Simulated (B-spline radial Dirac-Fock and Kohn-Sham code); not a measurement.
## Scattering functions of Am²⁰⁺

System: Am²⁰⁺ in the configuration [Xe] 4f14 5d7.

The run's input, task.json:

```json
{"items": [{
  "Z": 95,
  "q": 20,
  "cfg": [[1, 0, 2], [2, 0, 2], [2, 1, 6], [3, 0, 2], [3, 1, 6], [3, 2, 10], [4, 0, 2], [4, 1, 6], [4, 2, 10], [4, 3, 14], [5, 0, 2], [5, 1, 6], [5, 2, 7]],
  "A": 243,
  "rrms": 5.9048,
  "do": ["scatter"],
  "s": [0.0, 0.05, 0.1, 0.15, 0.2, 0.25, 0.3, 0.35, 0.4, 0.45, 0.5, 0.6, 0.7, 0.8, 0.9, 1.0, 1.1, 1.2, 1.4, 1.6, 1.8, 2.0, 2.5, 3.0, 3.5, 4.0, 5.0, 6.0],
  "pz": [0, 0.1, 0.14, 0.2, 0.28, 0.39, 0.54, 0.76, 1.1, 1.5, 2.1, 2.9, 4.1, 5.8, 8.1, 11.0, 16.0, 22.0, 31.0, 44.0, 61.0],
  "hv_scatter": [1000, 2000, 8047.8, 17479.3, 20000, 50000, 100000, 500000]
}]}
```

Command: `python xray_run.py task.json out`

The computed values come from a radial finite-basis atomic code: relativistic Hartree-Fock (Dirac-Fock) wave functions, averaged over the configuration. f₀ is the Fourier transform of the spherical electron density, S the Waller-Hartree incoherent function, and s = sin θ/λ. The electron scattering factor follows from the Mott-Bethe formula f_e = 0.023934 Å⁻¹·(Z − f₀)/s².

```csv
s (Å⁻¹),f₀,S,f_e (Å)
0,75.000,0.000,–
0.05,74.765,0.195,193.719
0.1,74.070,0.765,50.093
0.15,72.941,1.669,23.465
0.2,71.419,2.847,14.109
0.25,69.559,4.227,9.742
0.3,67.422,5.740,7.334
0.35,65.077,7.326,5.846
0.4,62.589,8.938,4.848
0.45,60.025,10.545,4.134
0.5,57.441,12.129,3.596
0.6,52.404,15.206,2.832
0.7,47.758,18.160,2.308
0.8,43.634,20.991,1.921
0.9,40.042,23.670,1.624
1,36.919,26.161,1.390
1.1,34.178,28.440,1.203
1.2,31.732,30.510,1.052
1.4,27.487,34.127,0.824
1.6,23.914,37.264,0.665
1.8,20.959,40.107,0.547
2,18.608,42.741,0.457
2.5,14.869,48.567,0.307
3,12.745,53.281,0.219
3.5,11.010,56.857,0.164
4,9.370,59.537,0.128
5,6.793,63.322,0.084
6,5.386,65.948,0.060
```

f₀ starts at the number of electrons, 75, and has fallen to half at s ≈ 0.98 Å⁻¹. The sum of ⟨r²⟩ over the electrons is 12.78 bohr². For an ion f_e diverges as s goes to zero, because of the net charge.
